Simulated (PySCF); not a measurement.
B(F)3(HOMe) (CH4BF3O), SMILES CO.FB(F)F (of its parts, which are bonded in the computed structure), neutral, multiplicity 1.

Coordinates come from a r2SCAN-D4/def2-SVP optimisation. The structure was generated by enumeration; whether it is a known compound was not checked.

Two levels are set side by side: PBE/def2-TZVP (PySCF) and M06-2X/def2-TZVP (PySCF). Same geometry, gas phase. Differences are taken from unrounded values.

```json
[
 {"quantity": "orbital gap (eV)", "M06-2X": "12.72", "PBE": "7.56", "PBE minus M06-2X": "-5.15"},
 {"quantity": "highest occupied level (eV)", "M06-2X": "-12.08", "PBE": "-8.46", "PBE minus M06-2X": "3.62"},
 {"quantity": "lowest empty level (eV)", "M06-2X": "0.64", "PBE": "-0.89", "PBE minus M06-2X": "-1.53"},
 {"quantity": "dipole moment (D)", "M06-2X": "5.23", "PBE": "5.04", "PBE minus M06-2X": "-0.19"},
 {"quantity": "mean polarisability (bohr³)", "M06-2X": "32.5", "PBE": "34.9", "PBE minus M06-2X": "2.4"}
]
```

Without exact exchange PBE keeps part of each electron's self-repulsion, which lifts occupied levels and narrows the gap. PBE's more diffuse valence density responds more strongly to a field. Differences between two approximate levels are no errors against the true value.

Rough cost on one machine, each run with all the roots and properties that it gave: M06-2X against PBE about 4 times.
